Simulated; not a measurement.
Neutral niobium, 41 electrons, occupied as [Ar] 3d10 4s2 4p4 4d6 5s1 (not the ground configuration). Calculated with a radial shooting solver on a logarithmic mesh with Libxc functionals: scalar-relativistic Kohn-Sham, PBE, spin-polarised, spherical densities, point nucleus; open shells are filled with parallel spins first (spin-orbit coupling, left out, can overturn this in heavy ions).

X-ray form factor f0, the Fourier transform of the density (f0(0) = 41):

| sin(theta)/lambda (1/angstrom) | f0 (electrons) |
|---|---|
| 0.05 | 39.994 |
| 0.1 | 37.582 |
| 0.15 | 34.752 |
| 0.2 | 32.044 |
| 0.25 | 29.617 |
| 0.3 | 27.489 |
| 0.4 | 24.024 |
| 0.5 | 21.365 |
| 0.6 | 19.199 |
| 0.8 | 15.541 |
| 1 | 12.421 |
| 1.25 | 9.441 |
| 1.5 | 7.528 |
| 2 | 5.677 |

Time and hardware: the run behind this needed 0.19 s of wall time on one thread (processor not recorded).
